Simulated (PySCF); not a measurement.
Trends in electronic spectra. Level of theory: TDDFT wB97X-D/def2-SVPD, vertical, gas phase, core orbitals frozen in the response (PySCF). Geometries: GFN2-xTB; one conformer of each isolated species. Triplets are in the Tamm–Dancoff approximation.

Problem. Rank by computed HOMO energy, lowest first.
A. `FCC(F)(F)[Si@@H]1C[C@H]1F`
B. `C/C=C(/CF)[Si](F)(F)F`
C. `CPC1=CC=NC=C1`
D. `C/C=C(/[SiH2]F)C(F)(F)F`
E. `N(C)([SiH3])C[SiH2]N`

Solution. D (-10.21 eV), B (-10.02 eV), A (-9.13 eV), C (-8.80 eV), E (-8.20 eV).

| SMILES | HOMO (eV) | gap (eV) | T1 (eV) | α (au) | S1 (eV) | S1 mainly |
| --- | --- | --- | --- | --- | --- | --- |
| C/C=C(/[SiH2]F)C(F)(F)F | -10.21 | 10.83 | 4.23 | 75.2 | 6.86 | H-1→L (96%) |
| C/C=C(/CF)[Si](F)(F)F | -10.02 | 10.72 | 4.20 | 70.4 | 6.74 | H→L (97%) |
| FCC(F)(F)[Si@@H]1C[C@H]1F | -9.13 | 10.66 | 5.20 | 76.1 | 6.15 | H→L+1 (65%) |
| CPc1ccncc1 | -8.80 | 9.51 | 4.23 | 100.3 | 4.94 | H-1→L (72%) |
| CN([SiH3])C[SiH2]N | -8.20 | 9.99 | 5.47 | 93.5 | 5.66 | H→L (56%) |

H and L stand for HOMO and LUMO.

Run times: 5 timed runs behind this (TDDFT wB97X-D/def2-SVPD; inputs of 15 to 18 atoms) took 48 s to 2.4 min of wall time each (median 1.9 min), on one thread of Arm Neoverse V2 or Intel Xeon at 2.5 GHz (where recorded). Some hosts were shared, so the times are rough.
